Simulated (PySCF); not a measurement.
# Correlation energy of Bk⁸⁴⁺ (berkelium, charge +84)

[Ne] 3s2 3p1, 2P determinant. Calculation: PySCF 2.14, in an even-tempered Gaussian basis (16 s from 31 bohr⁻², ratio 2.5; 13 p from 40 bohr⁻², ratio 2.5; 4 d from 150 bohr⁻², ratio 2.7; 4 f from 230 bohr⁻², ratio 2.7); scalar relativity by spin-free X2C-1e. Frozen: 1s2; 11 electrons correlated; the 18 highest virtual orbitals of each spin left out.

MP2 pair energies summed by pair of shells (mhartree):

| pair | energy | share (%) |
| --- | --- | --- |
| 2p-2p | -237.94 | 44.2 |
| 2s-2p | -74.09 | 13.8 |
| 2p-3s | -70.71 | 13.1 |
| 3s-3s | -55.79 | 10.4 |
| 3s-3p | -41.03 | 7.6 |
| 2p-3p | -29.32 | 5.4 |
| 2s-2s | -14.13 | 2.6 |
| 2s-3s | -10.59 | 2.0 |
| 2s-3p | -5.00 | 0.9 |

Total MP2 correlation energy: -538.60 mhartree.

At this charge the one-electron X2C treatment keeps the bare 1/r₁₂, with no two-electron picture change or Breit term. The effect here is smaller than on the frozen 1s shell; and a scalar Hamiltonian misses the large spin-orbit splitting of the p shells, which matters for ns² → np² pairs.
